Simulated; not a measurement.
Species: La IV. Configuration: [Xe] (the NIST ground configuration). All-electron calculation, scalar-relativistic Kohn-Sham, PBE, spin-polarised, spherical densities, finite nucleus; Fermi nuclear charge, rms radius 4.855 fm. Program: a radial shooting solver on a logarithmic mesh with Libxc functionals.

Normalised radial functions P(r) = r R(r), r in bohr:

```
   r/bohr * 4p, o 5s (the largest magnitude, 1.37, reaches the edge; | marks zero, & curves that meet)
0.0008795                             *o
 0.001164                             *o
  0.00154                             *o
 0.002021                             *o
 0.002674                             *o
 0.003538                             * o
 0.004681                             * o
 0.006145                             |*o
  0.00813                             |* o
  0.01076                             | *o
  0.01423                             |  &
  0.01868                             | o *
  0.02472                             |o    *
  0.03271                             o       *
  0.04328                           o |         *
   0.0568                         o   |          *
  0.07516                        o    |        *
  0.09945                          o  |  *
   0.1316                       *     |o
   0.1727               *             |     o
   0.2285              *              |      o
   0.3024                       *     | o
   0.4001                       o     |          *
   0.5293                   o         |                        *
   0.6948                         o   |                          *
   0.9193                             |       o          *
    1.216                             |       *         o
    1.609                             | *               o
    2.112                             *          o
    2.795                             *    o
    3.698                             *o
    4.893                             &
```

4p: eigenvalue -223.32 eV, 2 radial nodes at r = 0.110, 0.338 bohr, <r> = 0.693 bohr, 90 % of the charge inside 1.01 bohr. 5s: eigenvalue -61.661 eV, 4 radial nodes at r = 0.0309, 0.122, 0.323, 0.772 bohr, <r> = 1.54 bohr, 90 % of the charge inside 2.20 bohr.

The run behind this needed 0.22 s (wall time) on one thread of Intel Xeon Platinum 8488C. The host was shared with other jobs, which can slow a run.
